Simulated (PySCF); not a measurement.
H₇NO₂Si₂. Atoms are numbered in the order given.

```xyz
12

N     -2.1494     0.7001     0.5690
Si    -0.9596    -0.1152    -0.3562
O     -0.6079    -1.5800     0.3457
O      0.5203     0.6214    -0.4256
Si     2.0773     0.2709     0.0381
H     -1.9768     0.9479     1.5375
H     -2.7419     1.3882     0.1182
H     -1.4991    -0.2125    -1.7357
H     -1.3604    -2.0860     0.6641
H      2.1626     0.0712     1.5165
H      2.5838    -0.9529    -0.6504
H      2.9318     1.4331    -0.3399
```
Charge 0, spin multiplicity 1.

Geometry: PBE0-D3(BJ)/def2-SVP. The structure was generated by enumeration; whether it is a known compound was not checked. The values are those of a single conformer.

Calculation: PBE/def2-TZVP (PySCF).

ESP charges are fitted to the potential on shells at 1.4 to 2.0 van der Waals radii. Atomic charges (e):

```
atom  ESP fit    IAO  meta-Löwdin
----  -------  -----  -----------
N1      -1.10  -0.86        -0.73
Si2      0.88   1.35         1.20
O3      -0.66  -0.79        -0.74
O4      -0.40      …        -0.81
Si5      0.32      …         0.69
H6       0.43      …         0.24
H7       0.40      …         0.24
H8      -0.13  -0.17        -0.14
H9       0.43      …         0.35
H10     -0.05  -0.14        -0.11
H11     -0.05  -0.13        -0.10
H12     -0.06  -0.13        -0.10
```

Q: Fill in the missing entries. (An estimate is asked for; the answer gives what the named calculation found.)

A: 
- O4, IAO: -0.86
- Si5, IAO: 0.82
- H6, IAO: 0.27
- H7, IAO: 0.28
- H9, IAO: 0.37

Computed Mayer and Wiberg (Löwdin basis) orders of the bonds:
```
bond     Mayer  Wiberg
-------  -----  ------
N1–Si2    1.22    1.57
Si2–O3    1.21    1.66
Si2–O4    1.16    1.55
O4–Si5    1.16    1.59
N1–H6     0.92    0.95
N1–H7     0.92    0.95
Si2–H8    0.92    0.90
O3–H9     0.88    1.02
Si5–H10   0.93    0.97
Si5–H11   0.94    0.97
Si5–H12   0.94    0.97
```
